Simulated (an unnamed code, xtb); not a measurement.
PBE against PBE0 for C2H9FSi2 (SMILES C[SiH2][C@@H](F)[SiH3]), multiplicity 1. Each level is taken at its own relaxed geometries (xtb for GFN2-xTB; the unnamed code for the rest; where no basis is named, def2-TZVP; DFT functionals carry a dispersion term only where D3 is named).

The structure compared is the lowest at PBE0 among those that both levels reach and that pass the checks made (modes over 15 cm⁻¹, clear bonding, no singlet with degenerate open orbitals and, where defined, T1 under 0.022 for singlets or 0.03 for open shells and <S²> within 0.1 of the pure value). Its geometry at PBE:

```xyz
14

C      2.3726    -0.5441     0.2113
Si     0.5740    -0.7862    -0.2731
C     -0.5013     0.6605     0.3576
F      0.0866     1.8884    -0.0926
Si    -2.3266     0.6354    -0.1877
H      2.9976    -1.3505    -0.1984
H      2.4916    -0.5395     1.3041
H      2.7460     0.4128    -0.1798
H      0.4346    -0.8719    -1.7611
H      0.0092    -2.0376     0.3301
H     -0.4651     0.6750     1.4634
H     -2.9643    -0.6011     0.3644
H     -3.0381     1.8394     0.3404
H     -2.4166     0.6195    -1.6785
```
Charge 0, spin multiplicity 1.

```csv
quantity,GFN2-xTB,PBE,PBE0
mean C–H bond (Å),1.089,1.101,…
mean C–Si bond (Å),1.910,1.898,…
mean F–C bond (Å),1.406,1.434,…
mean Si–H bond (Å),1.464,1.496,…
highest mode (cm⁻¹),3040,3063,…
harmonic zero-point energy (kcal/mol),59.68,59.47,…
```

Q: Estimate the withheld PBE0 values from the levels shown.

A: 
- mean C–H bond (Å), PBE0: 1.094
- mean C–Si bond (Å), PBE0: 1.886
- mean F–C bond (Å), PBE0: 1.412
- mean Si–H bond (Å), PBE0: 1.487
- highest mode (cm⁻¹), PBE0: 3144
- harmonic zero-point energy (kcal/mol), PBE0: 61.39

PBE − PBE0: mean C–H bond (Å) +0.007; mean C–Si bond (Å) +0.011; mean F–C bond (Å) +0.022; mean Si–H bond (Å) +0.009; highest mode (cm⁻¹) -80; harmonic zero-point energy (kcal/mol) -1.92.

The ab initio and DFT runs are restricted. Only some starts were tried; other isomers or loose complexes may lie lower. Modes are matched by rank, not by symmetry. 

PBE0 is itself an approximate functional, so these are differences between two approximations. Differences are taken before rounding.
Bonds are judged by distance (1.2 times the sum of covalent radii, 1.32 for bridging hydrogen, 1.5 where pieces are held stiffly; atoms across a flat four-ring of two O, N, S or halogen bridges, and doubly bridged s-block atoms, are not joined).
